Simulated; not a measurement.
**Nudged elastic band run: Cl3GeH3O**

Input:

```yaml
crystal:
  periodic: [false, false, false]
  atoms:
    - { symbol: Ge, position_ang: [0.311977, 0.016822, -0.03306] }
    - { symbol: H, position_ang: [0.500621, 0.291203, 1.451643] }
    - { symbol: Cl, position_ang: [2.250188, 0.130081, -0.99443] }
    - { symbol: Cl, position_ang: [-0.916599, 1.47485, -1.066782] }
    - { symbol: Cl, position_ang: [-0.427877, -1.970582, -0.490249] }
    - { symbol: O, position_ang: [-2.147009, -0.093395, 1.413105] }
    - { symbol: H, position_ang: [-2.635665, 0.499944, 0.823798] }
    - { symbol: H, position_ang: [-2.400936, -0.978623, 1.113173] }
basis:
  gaussian: { orbitals: def2-SVP }
hamiltonian:
  xc: b3lyp
  dispersion: d4
neb:
  order_check: false
  images: 5
  f_tol: 0.03
  max_iterations: 60
  final_atoms:
    - { symbol: Ge, position_ang: [-0.25797527, -0.38580581, -0.83516406] }
    - { symbol: H, position_ang: [-1.24212888, 1.20876682, 3.31655983] }
    - { symbol: Cl, position_ang: [1.83251691, -0.47515649, -0.41825458] }
    - { symbol: Cl, position_ang: [-0.80138587, 1.5569065, -1.57654603] }
    - { symbol: Cl, position_ang: [-0.78667109, -1.85064541, -2.31736064] }
    - { symbol: O, position_ang: [-1.07033414, -0.72495093, 0.6915522] }
    - { symbol: H, position_ang: [-2.03653041, -0.69726033, 0.62227582] }
    - { symbol: H, position_ang: [-1.10279125, 0.73844564, 2.73413545] }
  initial_path:
    images:
      - { positions_ang: [[0.311977, 0.016822, -0.03306], [0.500621, 0.291203, 1.451643], [2.250188, 0.130081, -0.99443], [-0.916599, 1.47485, -1.066782], [-0.427877, -1.970582, -0.490249], [-2.147009, -0.093395, 1.413105], [-2.635665, 0.499944, 0.823798], [-2.400936, -0.978623, 1.113173]] }
      - { positions_ang: [[0.20477813, 0.00764583, -0.03045024], [0.35075165, 0.22073174, 1.59164338], [2.18652273, 0.07405374, -0.93981167], [-0.97369168, 1.56975253, -0.98310074], [-0.64146885, -1.93348955, -0.54140092], [-2.08206019, -0.05794621, 1.1719061], [-2.59440012, 0.11819382, 0.60468589], [-1.91573167, -0.6286419, 1.34372619]] }
      - { positions_ang: [[0.09757926, -0.00153033, -0.02784047], [0.20088231, 0.15026048, 1.73164376], [2.12285747, 0.01802647, -0.88519334], [-1.03078436, 1.66465505, -0.89941947], [-0.8550607, -1.89639711, -0.59255285], [-2.01711138, -0.02249741, 0.93070719], [-2.55313525, -0.26355635, 0.38557379], [-1.43052735, -0.2786608, 1.57427938]] }
      - { positions_ang: [[-0.00961961, -0.0107065, -0.02523071], [0.05101296, 0.07978922, 1.87164415], [2.0591922, -0.03800079, -0.83057501], [-1.08787704, 1.75955758, -0.81573821], [-1.06865255, -1.85930466, -0.64370477], [-1.95216256, 0.01295138, 0.68950829], [-2.51187037, -0.64530653, 0.16646168], [-0.94532302, 0.07132029, 1.80483258]] }
      - { positions_ang: [[-0.09240483, -0.1357396, -0.29520849], [-0.38003432, 0.45611509, 2.35328271], [1.98363377, -0.18371936, -0.69313487], [-0.99237998, 1.69200722, -1.06934081], [-0.97465873, -1.85641824, -1.20159006], [-1.65821976, -0.23301605, 0.69018959], [-2.35342372, -0.66262446, 0.31839973], [-0.99781243, 0.29369541, 2.1146002]] }
      - { positions_ang: [[-0.17519005, -0.2607727, -0.56518628], [-0.8110816, 0.83244096, 2.83492127], [1.90807534, -0.32943793, -0.55569473], [-0.89688292, 1.62445686, -1.32294342], [-0.88066491, -1.85353182, -1.75947535], [-1.36427695, -0.47898349, 0.6908709], [-2.19497707, -0.6799424, 0.47033778], [-1.05030184, 0.51607052, 2.42436783]] }
      - { positions_ang: [[-0.25797527, -0.38580581, -0.83516406], [-1.24212888, 1.20876682, 3.31655983], [1.83251691, -0.47515649, -0.41825458], [-0.80138587, 1.5569065, -1.57654603], [-0.78667109, -1.85064541, -2.31736064], [-1.07033414, -0.72495093, 0.6915522], [-2.03653041, -0.69726033, 0.62227582], [-1.10279125, 0.73844564, 2.73413545]] }
```

Command:

```bash
$ dft run input.yaml --threads 4 --pin off --max-ram 5120MiB --backend cpu --events-out ev --progress --plain --runs-dir out
```

Output, in part (warnings, iteration lines, the closing report on the highest movable image, with atoms numbered from 0):

```
NEB end point (image 0): max|allowed force component| = 1.263e-2 eV/Å (the criterion of neb.relax_end_points is 1.000e-2)
NEB end point (image 6): max|allowed force component| = 2.838e-2 eV/Å (the criterion of neb.relax_end_points is 1.000e-2)
NEB iter   1: max|band force component| = 6.363e1 eV/Å  barrier→ = 9.6388 eV  barrier← = 9.5412 eV  Δτ_max = 0.2000 Å  (196 SCF iters)
NEB iter   2: max|band force component| = 1.519e1 eV/Å  barrier→ = 3.2868 eV  barrier← = 3.1891 eV  Δτ_max = 0.2000 Å  (166 SCF iters)
NEB iter   3: max|band force component| = 7.388e0 eV/Å  barrier→ = 2.6278 eV  barrier← = 2.5301 eV  Δτ_max = 0.2000 Å  (152 SCF iters)
NEB iter   4: max|band force component| = 2.793e0 eV/Å  barrier→ = 2.0854 eV  barrier← = 1.9878 eV  Δτ_max = 0.2000 Å  (153 SCF iters)
NEB iter   5: max|band force component| = 1.248e0 eV/Å  barrier→ = 1.8044 eV  barrier← = 1.7067 eV  Δτ_max = 0.2000 Å  (148 SCF iters)
NEB iter   6: max|band force component| = 1.385e1 eV/Å  barrier→ = 1.7734 eV  barrier← = 1.6758 eV  Δτ_max = 0.0998 Å  (151 SCF iters)
NEB iter   7: max|band force component| = 3.345e0 eV/Å  barrier→ = 1.6114 eV  barrier← = 1.5138 eV  Δτ_max = 0.1979 Å  (146 SCF iters)
NEB iter   8: max|band force component| = 2.502e0 eV/Å  barrier→ = 1.3677 eV  barrier← = 1.2701 eV  Δτ_max = 0.1886 Å  (145 SCF iters)
NEB iter   9: max|band force component| = 1.362e0 eV/Å  barrier→ = 1.2213 eV  barrier← = 1.1237 eV  Δτ_max = 0.1792 Å  (146 SCF iters)
NEB iter  10: max|band force component| = 1.002e0 eV/Å  barrier→ = 1.1771 eV  barrier← = 1.0794 eV  Δτ_max = 0.2000 Å  (146 SCF iters)
NEB iter  11: max|band force component| = 2.022e0 eV/Å  barrier→ = 1.2454 eV  barrier← = 1.1477 eV  Δτ_max = 0.1006 Å  (146 SCF iters)
NEB iter  12: max|band force component| = 1.352e0 eV/Å  barrier→ = 1.3251 eV  barrier← = 1.2275 eV  Δτ_max = 0.0995 Å  (147 SCF iters)
NEB iter  13: max|band force component| = 7.716e-1 eV/Å  barrier→ = 1.3292 eV  barrier← = 1.2316 eV  Δτ_max = 0.1004 Å  (136 SCF iters)
NEB iter  14: max|band force component| = 7.279e-1 eV/Å  barrier→ = 1.2600 eV  barrier← = 1.1624 eV  CI = image 3  Δτ_max = 0.2000 Å  (139 SCF iters)
NEB iter  15: max|band force component| = 1.193e0 eV/Å  barrier→ = 1.6362 eV  barrier← = 1.5386 eV  CI = image 3  Δτ_max = 0.1013 Å  (145 SCF iters)
NEB iter  16: max|band force component| = 1.405e0 eV/Å  barrier→ = 1.8730 eV  barrier← = 1.7753 eV  CI = image 3  Δτ_max = 0.2000 Å  (145 SCF iters)
NEB iter  17: max|band force component| = 7.930e-1 eV/Å  barrier→ = 2.1794 eV  barrier← = 2.0817 eV  CI = image 3  Δτ_max = 0.1546 Å  (147 SCF iters)
NEB iter  18: max|band force component| = 9.366e-1 eV/Å  barrier→ = 2.1593 eV  barrier← = 2.0617 eV  CI = image 3  Δτ_max = 0.0774 Å  (144 SCF iters)
NEB iter  19: max|band force component| = 3.673e-1 eV/Å  barrier→ = 2.1344 eV  barrier← = 2.0368 eV  CI = image 3  Δτ_max = 0.0494 Å  (135 SCF iters)
NEB iter  20: max|band force component| = 1.994e-1 eV/Å  barrier→ = 2.1254 eV  barrier← = 2.0278 eV  CI = image 3  Δτ_max = 0.0258 Å  (131 SCF iters)
NEB iter  21: max|band force component| = 1.357e-1 eV/Å  barrier→ = 2.1230 eV  barrier← = 2.0253 eV  CI = image 3  Δτ_max = 0.0637 Å  (136 SCF iters)
NEB iter  22: max|band force component| = 8.897e-2 eV/Å  barrier→ = 2.1213 eV  barrier← = 2.0236 eV  CI = image 3  Δτ_max = 0.0666 Å  (134 SCF iters)
NEB iter  23: max|band force component| = 5.764e-2 eV/Å  barrier→ = 2.1195 eV  barrier← = 2.0218 eV  CI = image 3  Δτ_max = 0.0261 Å  (136 SCF iters)
NEB iter  24: max|band force component| = 5.349e-2 eV/Å  barrier→ = 2.1182 eV  barrier← = 2.0205 eV  CI = image 3  Δτ_max = 0.0131 Å  (133 SCF iters)
NEB iter  25: max|band force component| = 4.132e-2 eV/Å  barrier→ = 2.1174 eV  barrier← = 2.0197 eV  CI = image 3  Δτ_max = 0.0131 Å  (126 SCF iters)
NEB iter  26: max|band force component| = 3.724e-2 eV/Å  barrier→ = 2.1167 eV  barrier← = 2.0190 eV  CI = image 3  Δτ_max = 0.0131 Å  (135 SCF iters)
NEB iter  27: max|band force component| = 3.351e-2 eV/Å  barrier→ = 2.1161 eV  barrier← = 2.0185 eV  CI = image 3  Δτ_max = 0.0131 Å  (138 SCF iters)
NEB iter  28: max|band force component| = 2.640e-2 eV/Å  barrier→ = 2.1157 eV  barrier← = 2.0180 eV  CI = image 3  Δτ_max = 0.0131 Å  (136 SCF iters)
NEB iter  29: max|band force component| = 2.411e-2 eV/Å  barrier→ = 2.1153 eV  barrier← = 2.0177 eV  CI = image 3  Δτ_max = 0.0206 Å  (28 SCF iters)
NEB iter  30: max|band force component| = 2.808e-2 eV/Å  barrier→ = 2.1148 eV  barrier← = 2.0172 eV  CI = image 3  Δτ_max = 0.0219 Å  (28 SCF iters)
NEB iter  31: max|band force component| = 3.263e-2 eV/Å  barrier→ = 2.1143 eV  barrier← = 2.0167 eV  CI = image 3  Δτ_max = 0.0261 Å  (28 SCF iters)
NEB iter  32: max|band force component| = 3.517e-2 eV/Å  barrier→ = 2.1136 eV  barrier← = 2.0159 eV  CI = image 3  Δτ_max = 0.0131 Å  (138 SCF iters)
NEB iter  33: max|band force component| = 2.963e-2 eV/Å  barrier→ = 2.1131 eV  barrier← = 2.0154 eV  CI = image 3  Δτ_max = 0.0000 Å  (280 SCF iters)
Total energy: -96165.71537470 eV, -3534.0248565573 hartree
Atom 0 at    -0.316414     0.027898    -0.162778 Å, force    -0.001915     0.014099     0.007454 eV/Å
Atom 1 at     0.067078     0.065725     1.698173 Å, force    -0.003008     0.011781    -0.001277 eV/Å
Atom 2 at     1.868346    -0.001974    -0.334165 Å, force    -0.000977    -0.007818    -0.000239 eV/Å
Atom 3 at    -0.822460     1.801689    -1.277153 Å, force     0.005502    -0.001542     0.007227 eV/Å
Atom 4 at    -0.833710    -1.837788    -1.152191 Å, force    -0.006208    -0.004156    -0.008526 eV/Å
Atom 5 at    -1.929983     0.030407     0.944914 Å, force    -0.000353    -0.025384    -0.015108 eV/Å
Atom 6 at    -2.585579    -0.670151     0.778601 Å, force    -0.000585     0.001465     0.005990 eV/Å
Atom 7 at    -0.912577    -0.045506     1.721798 Å, force     0.007544     0.011557     0.004479 eV/Å
Dipole moment:    -0.386805    -0.207280     0.328187 e Å
```

The run converged. The band force fell under the threshold earlier too, but the program's further tests of the path sent the band on. Neighbouring images differ by up to 1.9 eV, so the band resolves the path poorly. A vibrational analysis at the climbing image gives 2 clearly imaginary modes (1367i, 109i cm⁻¹): a point of higher order. A lower path may pass nearby, or the ends, which weren't checked, may share the extra mode. The orbitals stay closed-shell, which can raise the energy where a bond breaks towards radicals; this wasn't checked here.

Final band (atoms are numbered from 1 in the order of the input):

| image | path coordinate (Å) | energy (eV) | Ge1–H2 (Å) | O6–H8 (Å) | Ge1–O6 (Å) |
| --- | --- | --- | --- | --- | --- |
| 0 | 0.00 | 0.00 | 1.52 | 0.97 | 2.85 |
| 1 | 1.12 | 0.06 | 1.52 | 0.97 | 2.83 |
| 2 | 2.24 | 0.26 | 1.54 | 0.97 | 2.55 |
| 3 | 3.36 | 2.11 | 1.90 | 1.28 | 1.96 |
| 4 | 4.97 | 0.27 | 3.27 | 2.17 | 1.76 |
| 5 | 6.58 | 0.10 | 4.43 | 2.49 | 1.76 |
| 6 | 8.20 | 0.10 | 4.56 | 2.51 | 1.76 |

The run took 4.2 min on 4 threads of Arm Neoverse V2, on a shared host, peak memory 0.32 GiB.
